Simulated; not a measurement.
Species: Hs8+. Configuration: [Rn] 5f14 (the NIST ground configuration).

Calculated with a radial shooting solver on a logarithmic mesh with Libxc functionals: Dirac Kohn-Sham, LDA (Slater exchange, Perdew-Wang correlation), spin-unpolarised, spherical densities, point nucleus.

Energy parts (eV):
| part | energy |
|---|---|
| total | -1168183.34 |
| kinetic | 1630955.49 |
| electron-nucleus | -3192627.17 |
| Hartree | 410626.13 |
| exchange-correlation | -17137.79 |

Orbitals (lengths in bohr, moments of r in powers of bohr; <r^-3> diverges for s and p1/2; r(max) is where P^2 peaks):
orbital  occ.  eigenvalue (eV)      <r>       <r^4>    r(max)  <r^-3>  small-component weight
1s1/2       2        -174476.9  0.01045   7.732e-08  0.005749       -                1.90e-01
2s1/2       2        -34914.94  0.04299   9.539e-06   0.03697       -                4.63e-02
2p1/2       2        -33796.53  0.03383   5.145e-06   0.02478       -                4.64e-02
2p3/2       4        -24939.12  0.04656  0.00001387   0.03613   64300                3.59e-02
3s1/2       2        -9324.271   0.1135   0.0003429    0.1060       -                1.62e-02
3p1/2       2        -8825.729   0.1056   0.0002820   0.09704       -                1.61e-02
3p3/2       4        -6700.980   0.1283   0.0005768    0.1192   17160                1.30e-02
3d3/2       4        -5982.233   0.1095   0.0003498   0.09031    3103                1.29e-02
3d5/2       6        -5604.189   0.1158   0.0004211   0.09581    2132                1.22e-02
4s1/2       2        -2676.813   0.2440    0.006516    0.2349       -                6.23e-03
4p1/2       2        -2444.345   0.2404    0.006389    0.2298       -                6.12e-03
4p3/2       4        -1847.770   0.2825     0.01189    0.2708    4934                4.90e-03
4d3/2       4        -1502.508   0.2743     0.01143    0.2568   867.2                4.68e-03
4d5/2       6        -1402.973   0.2857     0.01332    0.2675   575.2                4.43e-03
4f5/2       6        -948.3229   0.2655     0.01130    0.2197   154.5                4.08e-03
4f7/2       8        -919.4952   0.2709     0.01213    0.2243   140.9                3.97e-03
5s1/2       2        -743.4736   0.4863     0.09762    0.4704       -                2.31e-03
5p1/2       2        -643.5247   0.4972      0.1093    0.4771       -                2.19e-03
5p3/2       4        -477.1109   0.5822      0.2048    0.5557    1367                1.70e-03
5d3/2       4        -336.3963   0.6218      0.2836    0.5783   213.4                1.46e-03
5d5/2       6        -312.4916   0.6484      0.3351    0.6012   138.3                1.36e-03
5f5/2       6        -149.7103   0.7809      0.8509    0.6634   25.63                9.31e-04
5f7/2       8        -145.1050   0.7991      0.9342    0.6769   22.91                8.93e-04
6s1/2       2        -208.8782    1.010       1.786    0.9489       -                6.50e-04
6p1/2       2        -174.7765    1.083       2.403     1.005       -                5.64e-04
6p3/2       4        -140.9837    1.280       4.618     1.190   271.0                4.12e-04
6d3/2       0         -99.8519    1.522       9.469     1.390   33.25                2.90e-04
6d5/2       0         -96.1340    1.579       10.90     1.447   21.76                2.72e-04
7s1/2       0         -88.5132    1.995       25.96     1.933       -                2.03e-04

The highest occupied level is 6p3/2 at -140.98 eV. For comparison, the ionisation energy in NIST's Atomic Spectra Database is 160 eV (theoretical). In exact Kohn-Sham theory the highest level is minus the ionisation energy, but local and semilocal functionals leave it too shallow, through self-interaction and a potential that decays too fast; potentials with the right tail come closer.

Timing: the calculation behind this needed 0.18 s (wall time) on one thread (processor not recorded).
